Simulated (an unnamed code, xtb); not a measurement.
# Ranking isomers of C2H12OSi3

3 gas-phase structures of C2H12OSi3, from a drawn sample of its isomers (lower ones may exist). Each was relaxed with GFN2-xTB; where two conformers were screened, the lower at r2SCAN-D4/def2-SVP is listed:

A. `C[C@H]([SiH3])[SiH2]O[SiH3]`, a singlet
B. `C[SiH](C)O[SiH2][SiH3]`, a singlet
C. `CC[SiH2][SiH2]O[SiH3]`, a singlet

Q: Make a reasoned guess at their ranking by r2SCAN-D4/def2-SVP single-point energy.

A: Calculated order at r2SCAN-D4/def2-SVP: B (0.0), A (12.9), C (16.9) kcal/mol.

Energies above the lowest of each column, in kcal/mol; the last columns are at B3LYP/def2-SVP geometries:

```json
{"structure": "B", "GFN2-xTB": "10.8", "HF/STO-3G": "0.0", "r2SCAN-D4/def2-SVP": "0.0", "B3LYP/def2-SVP": "0.0"}
{"structure": "A", "GFN2-xTB": "0.0", "HF/STO-3G": "18.9", "r2SCAN-D4/def2-SVP": "12.9", "B3LYP/def2-SVP": "13.5"}
{"structure": "C", "GFN2-xTB": "5.1", "HF/STO-3G": "18.4", "r2SCAN-D4/def2-SVP": "16.9", "B3LYP/def2-SVP": "14.7"}
```

B3LYP/def2-SVP puts B lowest; GFN2-xTB picks A. Some further structures that were screened fall inside this span and aren't listed. Flexible structures stand in one conformer each, not always the lowest. B keeps a small imaginary mode. Frequencies (GFN2-xTB) were run for B alone.

Programs: unnamed code, xtb 6.7.1.

Wall time of the runs with 18 atoms in the input: unnamed code (11 runs), 0.16 s to 1.9 min each. They ran on 4 threads of Intel Xeon 6975P-C (Granite Rapids). The times give a sense of scale. The hosts were shared, and the unnamed code was a development build.
